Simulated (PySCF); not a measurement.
A survey of 17O NMR shifts

[PySCF 2.14.0 with density-fitted response routines: GFN2-xTB structure; shieldings: GIAO PBE0/pcSseg-1; no solvent model; one conformer; rapidly exchanging positions averaged; no relativistic terms]

Shieldings were converted by a linear fit to measured shifts: 17O: δ = 266.70 − 0.911σ (rms 10.7 ppm, 155 shifts, 12.2 ppm with the 3 outliers that the fit left out vs liquid water, solution or neat liquid). A few per cent of atoms miss by over 2 rms, more outside the fitted compound classes.

Task: Give the 17O shifts of `CCC[C@H](F)S(=O)(=O)Cl`, `C[C@@H](F)[C@H](C)S(=O)(=O)Cl`, `CO[C@@H]1S[C@H]1C(F)F`, `Cc1ccsc1S(=O)(=O)Cl`.

Result: 
| compound | environment | δ (ppm) |
| --- | --- | --- |
| [CH3:1][CH2:2][CH2:3][C@H:4]([F:5])[S:6](=[O:7])(=[O:8])[Cl:9] | O7: S=O oxygen | 228.2 |
| [CH3:1][CH2:2][CH2:3][C@H:4]([F:5])[S:6](=[O:7])(=[O:8])[Cl:9] | O8: S=O oxygen | 224.8 |
| [CH3:1][C@@H:2]([F:3])[C@H:4]([CH3:5])[S:6](=[O:7])(=[O:8])[Cl:9] | O7: S=O oxygen | 246.8 |
| [CH3:1][C@@H:2]([F:3])[C@H:4]([CH3:5])[S:6](=[O:7])(=[O:8])[Cl:9] | O8: S=O oxygen | 221.8 |
| CO[C@@H]1S[C@H]1C(F)F | ether oxygen | 18.4 |
| Cc1ccsc1S(=O)(=O)Cl | S=O oxygen (×2) | 236.9 |

Task: Match the shifts 283.9, 233.4, 162.9, 106.1, 9.0 ppm to `CCC(F)(F)S(=O)(=O)Cl`, `C[C@@H]1COCCSS1`, `CS(=O)(=O)c1ccc(Cl)s1`, `Cc1ocpc1Cl`, `COc1cccc(F)p1`.

Result: 283.9: Cc1ocpc1Cl (aromatic ring oxygen); 233.4: CCC(F)(F)S(=O)(=O)Cl (S=O oxygen); 162.9: CS(=O)(=O)c1ccc(Cl)s1 (S=O oxygen); 106.1: COc1cccc(F)p1 (ether oxygen); 9.0: C[C@@H]1COCCSS1 (ether oxygen).

Timing: 9 timed runs behind this (PBE0/pcSseg-1 NMR shielding; inputs of 11 to 18 atoms) took 38 s to 2.2 min of wall time each (median 55 s), on one thread of various Arm Neoverse and Intel Xeon processors (where recorded). Some hosts were shared, so the times are rough.
